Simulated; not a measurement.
Species: Ra XXXVII. Configuration: [Kr] 4d10 4f6. Calculated with a radial shooting solver on a logarithmic mesh with Libxc functionals: Dirac Kohn-Sham, LDA (Slater exchange, Perdew-Wang correlation), spin-unpolarised, spherical densities, point nucleus; open shells fill j = l - 1/2 first.

Unscreened Slater integrals over Kohn-Sham orbitals (cm^-1). Large and small components are both included. Empty in this configuration: 4f7/2.

F0(4f5/2,4f5/2): 593400
F2(4f5/2,4f5/2): 314040
F4(4f5/2,4f5/2): 204870
F0(4f5/2,4d5/2): 564750
F2(4f5/2,4d5/2): 280340
F4(4f5/2,4d5/2): 181620
G1(4f5/2,4d5/2): 288540
G3(4f5/2,4d5/2): 197810
G5(4f5/2,4d5/2): 144940
F0(4f5/2,4d3/2): 572270
F2(4f5/2,4d3/2): 285510
G1(4f5/2,4d3/2): 301300
G3(4f5/2,4d3/2): 205180
F0(4f5/2,4p3/2): 564280
F2(4f5/2,4p3/2): 282590
G2(4f5/2,4p3/2): 222460
G4(4f5/2,4p3/2): 163020
F0(4f5/2,4f7/2): 590120
F2(4f5/2,4f7/2): 312750
F4(4f5/2,4f7/2): 204140
G2(4f5/2,4f7/2): 309860
G4(4f5/2,4f7/2): 202330
G6(4f5/2,4f7/2): 148080
F0(4d5/2,4d5/2): 548940
F2(4d5/2,4d5/2): 279770
F4(4d5/2,4d5/2): 189880
F0(4d5/2,4d3/2): 555480
F2(4d5/2,4d3/2): 282340
G2(4d5/2,4d3/2): 280420
G4(4d5/2,4d3/2): 190390
F0(4d5/2,4p3/2): 548200
F2(4d5/2,4p3/2): 280700
G1(4d5/2,4p3/2): 348360
G3(4d5/2,4p3/2): 222840
F0(4d5/2,4f7/2): 562000
F2(4d5/2,4f7/2): 280350
F4(4d5/2,4f7/2): 182070
G1(4d5/2,4f7/2): 291310
G3(4d5/2,4f7/2): 199630
G5(4d5/2,4f7/2): 146260
F0(4d3/2,4d3/2): 562360
F2(4d3/2,4d3/2): 285510
F0(4d3/2,4p3/2): 554610
F2(4d3/2,4p3/2): 282810
G1(4d3/2,4p3/2): 346250
G3(4d3/2,4p3/2): 222220
F0(4d3/2,4f7/2): 569400
F2(4d3/2,4f7/2): 285370
G3(4d3/2,4f7/2): 204920
G5(4d3/2,4f7/2): 149690
F0(4p3/2,4p3/2): 548910
F2(4p3/2,4p3/2): 285470
F0(4p3/2,4f7/2): 561600
F2(4p3/2,4f7/2): 282690
G2(4p3/2,4f7/2): 224440
G4(4p3/2,4f7/2): 164330
F0(4f7/2,4f7/2): 586910
F2(4f7/2,4f7/2): 311570
F4(4f7/2,4f7/2): 203480
F6(4f7/2,4f7/2): 148930

The run behind this needed 0.18 s of wall time on one thread (processor not recorded).
